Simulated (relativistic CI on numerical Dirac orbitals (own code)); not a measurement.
Ions with 35 electrons, Cm⁶¹⁺ to Lr⁶⁸⁺

These numbers are calculated, not measured: Dirac-Coulomb-Breit CI, KLI orbitals optimised for each configuration, QED by a radiative potential, unscaled Slater integrals (own radial code, finite nucleus).

CI space (outside the closed core [Ar] 3d10): 4s2.4p5, 4s.4p6, 4s2.4p4.4d, 4s.4p5.4d, 4s2.4p4.4f, 4s.4p5.4f, 4s2.4p4.5s. Double excitations out of closed p, d and f shells are left out; levels of such configurations are missing from the list, as are those of other unlisted configurations, and high levels can miss mixing partners.

Energies above each ion's lowest level, in eV. Levels are followed by their leading LS label, which can pass from one level to another where the coupling changes.

| Ion | 4s2.4p5 2P°_3/2 | 4s2.4p4.4d 4D_3/2 | 4s2.4p4.4d 4D_5/2 | 4s2.4p4.4d 4P_1/2 | 4s2.4p4.4d 2F_7/2 |
| --- | --- | --- | --- | --- | --- |
| Cm⁶¹⁺ | 0 | 231.01 | 235.92 | 236.65 | 237.94 |
| Bk⁶²⁺ | 0 | 234.81 | 239.84 | 240.57 | 241.82 |
| Cf⁶³⁺ | 0 | 238.62 | 243.77 | 244.5 | 245.72 |
| Es⁶⁴⁺ | 0 | 242.44 | 247.71 | 248.44 | 249.63 |
| Fm⁶⁵⁺ | 0 | 246.28 | 251.67 | 252.4 | 253.56 |
| Md⁶⁶⁺ | 0 | 250.14 | 255.64 | 256.37 | 257.5 |
| No⁶⁷⁺ | 0 | 254.01 | 259.63 | 260.36 | 261.46 |
| Lr⁶⁸⁺ | 0 | 257.9 | 263.63 | 264.36 | 265.43 |

The lowest level keeps the configuration 4s2.4p5 and J = 3/2 throughout.

Between Z = 100 and 103 the energy of 4s2.4p4.4d 4D_3/2 follows a local power law Z^1.6. For orientation: electrostatic splittings inside a shell grow about linearly with the screened charge, excitations that change n as its square, and fine structure as its fourth power; written in Z itself the exponents are larger, since the screened charge grows faster in proportion.

Cost: 8 timed runs behind this needed 0.44 to 0.47 s of wall time each (median 0.45 s), on one thread of Arm Neoverse N1. The hosts were shared, so the times are rough.
